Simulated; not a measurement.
A set of 12 reactions (substitution), with CCSD(T)/CBS values in kJ/mol:

```tsv
reaction	ΔE
`C[CH2][AlH][Br]` + `[OH][Cd][SH]` → `C[S][Cd][OH]` + `[CH3][AlH][Br]`	10.2
`O=CCCl` + `[GeH3][SeH]` → `O=C[Se][GeH3]` + `CCl`	-24.7
`OC([SiH3])Br` + H₂S → `OC([SiH3])S` + HBr	14.2
`C#C[NH][SnH3]` + `N=CO` → `C#COC=N` + `[NH2][SnH3]`	72.0
`[CH3][Sn]([CH3])([CH3])[CH3]` + `[CH3][Zn][TeH]` → `[CH3][Zn][Te]C` + `[CH3][SnH]([CH3])[CH3]`	34.6
`C=C[Si](O)(O)O` + `BO` → `BOC=C` + `O[SiH](O)O`	71.8
`CC[O][GeH3]` + `CC[O][Zr]([OH])([OH])[O]CC` → `CC[O][Zr]([OH])([O]CC)[O]CC` + `[OH][GeH3]`	-7.8
`C=C[SiH3]` + `C=C(N)S` → `C=CNC(=C)S` + SiH₄	35.4
`CC(C)(C)[O][AlH2]` + `SBS` → `CSBS` + `CC(C)[O][AlH2]`	24.7
`CCC(C)CS` + `O[SiH](O)S` → `CO[SiH](O)S` + `CCCCS`	59.6
`BC(C)F` + HCl → `BC(F)Cl` + CH₄	6.8
`OC([SiH3])BF` + HBr → `OC([SiH3])Br` + `BF`	46.9
```

Gas-phase electronic energies from the program, PBE0-D4/def2-TZVP geometries. CCSD(T)/CBS is the MP2 limit (def2-TZVPP, def2-QZVPP) plus CCSD(T) − MP2 in def2-TZVPP, frozen cores. This one scheme is used for every species. DFT in def2-TZVPP. B3LYP here is the variant with VWN-RPA as its local correlation; programs differ in this. Elements past krypton have def2 core potentials. For Br, Cd, Ge, Se, Sn, Te, Zr outer-core shells are correlated without core-valence functions, which leaves a few kJ/mol of doubt a bond. Scalar relativity is left out up to krypton. One conformer a species, not always the lowest. Close contacts that the SMILES don't draw, and that count in the energies: Cl···B 2.15 Å in `BC(F)Cl`.

Question: Give the mean, mean absolute and largest difference (level minus CCSD(T)/CBS, kJ/mol) for: r2SCAN-D4, PBE0-D4, B3LYP-D4, ωB97X-V, ωB97M-V, PBE, r2SCAN, PBE0, B3LYP, HF/def2-TZVPP, MP2/def2-TZVPP, CCSD(T)/def2-TZVPP, HF/def2-QZVPP, HF/CBS(def2). (Best estimate.)

Answer: The calculation gave: 
```json
{"level": "r2SCAN-D4", "mean": "-4.2", "mean absolute": "6.0", "largest": "-16.6"}
{"level": "PBE0-D4", "mean": "-2.9", "mean absolute": "4.9", "largest": "-12.3"}
{"level": "B3LYP-D4", "mean": "-4.5", "mean absolute": "5.5", "largest": "-12.2"}
{"level": "ωB97X-V", "mean": "-1.2", "mean absolute": "3.1", "largest": "-7.7"}
{"level": "ωB97M-V", "mean": "-0.4", "mean absolute": "2.4", "largest": "-5.3"}
{"level": "PBE", "mean": "-7.3", "mean absolute": "8.3", "largest": "-22.8"}
{"level": "r2SCAN", "mean": "-4.4", "mean absolute": "6.3", "largest": "-16.8"}
{"level": "PBE0", "mean": "-3.3", "mean absolute": "5.3", "largest": "-10.8"}
{"level": "B3LYP", "mean": "-5.2", "mean absolute": "6.5", "largest": "-16.8"}
{"level": "HF/def2-TZVPP", "mean": "1.5", "mean absolute": "10.1", "largest": "25.2"}
{"level": "MP2/def2-TZVPP", "mean": "-0.5", "mean absolute": "2.8", "largest": "-5.5"}
{"level": "CCSD(T)/def2-TZVPP", "mean": "-0.2", "mean absolute": "1.7", "largest": "-3.3"}
{"level": "HF/def2-QZVPP", "mean": "1.4", "mean absolute": "10.3", "largest": "25.9"}
{"level": "HF/CBS(def2)", "mean": "1.4", "mean absolute": "10.3", "largest": "26.0"}
```

The largest T1 diagnostic in the set is 0.015, for `[OH][Cd][SH]` (customary mark 0.02).

CCSD(T)/CBS is a level of theory with its own doubt, and the functionals carry their triple-zeta basis error, so these figures describe this set and don't rank the functionals.

Wall-clock times of runs on species here (2 to 27 atoms): PBE0-D4/def2-TZVPP single point (46 runs), 0.2 to 14 s each on 2 to 11 threads, plus one NVIDIA H100 GPU for 5 of the runs; r2SCAN-D4/def2-TZVPP single point (46 runs), 0.45 to 15 s each on 2 to 11 threads, plus one NVIDIA H100 GPU for 5 of the runs; wB97X-V/def2-TZVPP single point (46 runs), 0.45 to 19 s each on 2 to 11 threads, plus one NVIDIA H100 GPU for 5 of the runs; CCSD(T)/def2-QZVPP single point (11 runs), 0.95 s to 9.2 min each on 2 to 4 threads, plus one NVIDIA H100 GPU for one of the runs; PBE0-D4/def2-TZVP relaxation (46 runs), 0.6 s to 4.4 min each on 2 to 11 threads, plus one NVIDIA H100 GPU for 5 of the runs; PBE0-D4/def2-TZVP vibrational analysis (38 runs), 1.5 s to 4.7 min each on 2 to 4 threads. They ran on various AMD EPYC, Arm Neoverse and Intel Xeon processors (where recorded). Some hosts and some GPUs were shared, and the program was a development build.
